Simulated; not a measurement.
Species: Cf87+. Configuration: [Ne] 3s1. All-electron calculation, Dirac Kohn-Sham, relativistic LDA (MacDonald-Vosko exchange, VWN5 correlation), spin-unpolarised, spherical densities, finite nucleus; Fermi nuclear charge, rms radius 5.84 fm (estimated from 0.836 A^(1/3) + 0.57 fm). Program: a radial shooting solver on a logarithmic mesh with Libxc functionals.

Unscreened Slater integrals over Kohn-Sham orbitals (eV). Large and small components are both included. Empty in this configuration: 3p1/2.

\begin{tabular}{lr}
integral & value \\ \hline
F0(3s1/2,3s1/2) & 196.90 \\
F0(3s1/2,2p3/2) & 254.92 \\
G1(3s1/2,2p3/2) & 27.206 \\
F0(3s1/2,2p1/2) & 267.23 \\
G1(3s1/2,2p1/2) & 27.770 \\
F0(3s1/2,2s1/2) & 256.88 \\
G0(3s1/2,2s1/2) & 27.117 \\
F0(3s1/2,3p1/2) & 204.24 \\
G1(3s1/2,3p1/2) & 121.76 \\
F0(2p3/2,2p3/2) & 483.25 \\
F2(2p3/2,2p3/2) & 229.42 \\
F0(2p3/2,2p1/2) & 535.30 \\
G2(2p3/2,2p1/2) & 214.05 \\
F0(2p3/2,2s1/2) & 481.35 \\
G1(2p3/2,2s1/2) & 272.95 \\
F0(2p3/2,3p1/2) & 275.13 \\
G2(2p3/2,3p1/2) & 31.679 \\
F0(2p1/2,2p1/2) & 616.61 \\
F0(2p1/2,2s1/2) & 535.82 \\
G1(2p1/2,2s1/2) & 257.54 \\
F0(2p1/2,3p1/2) & 291.50 \\
G0(2p1/2,3p1/2) & 37.837 \\
F0(2s1/2,2s1/2) & 488.80 \\
F0(2s1/2,3p1/2) & 276.07 \\
G1(2s1/2,3p1/2) & 24.629 \\
F0(3p1/2,3p1/2) & 213.78 \\
\end{tabular}

Run time: the calculation behind this took 0.05 s (wall time) on one thread (processor not recorded).
